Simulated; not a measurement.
Co, configuration [Ar] 3d7 4s2.

Method: scalar-relativistic Kohn-Sham, r2SCAN, spin-polarised, spherical densities, finite nucleus; open shells are filled with parallel spins first; meta-GGA in the generalised Kohn-Sham scheme; Fermi nuclear charge, rms radius 3.7875 fm; computed with a radial shooting solver on a logarithmic mesh with Libxc functionals.

Energy parts (eV):
| part | energy |
|---|---|
| total | -37917.589 |
| kinetic | 38408.014 |
| electron-nucleus | -90834.230 |
| Hartree | 16131.139 |
| exchange-correlation | -1622.513 |

Orbitals (lengths in bohr, moments of r in powers of bohr):
orbital,occ.,eigenvalue (eV),<r^4>
1s down,1,-7618.306,0.00004653
1s up,1,-7618.295,0.00004653
2s up,1,-909.3186,0.01033
2s down,1,-907.3091,0.01026
2p up,3,-777.0472,0.007873
2p down,3,-775.5215,0.007802
3s up,1,-107.7895,0.7690
3s down,1,-103.4750,0.7830
3p up,3,-69.5814,1.077
3p down,3,-65.3037,1.116
3d up,5,-9.9725,6.061
3d down,2,-6.1152,10.77
4s up,1,-5.9481,147.1
4s down,1,-5.4035,187.4
4p up,0,-0.9998,441.4
4p down,0,-0.9331,614.4

The highest occupied level is 4s down at -5.404 eV. Spin moment in Bohr magnetons: 3. Summed over all electrons, <r^2> = 37.03 bohr^2, which gives a Langevin (diamagnetic) susceptibility term of -29.3 x 10^-6 cm^3/mol. The density falls to 0.001 e/bohr^3 at r = 4.40 bohr.

Time and hardware: the calculation behind this took 0.35 s (wall time) on one thread (processor not recorded).
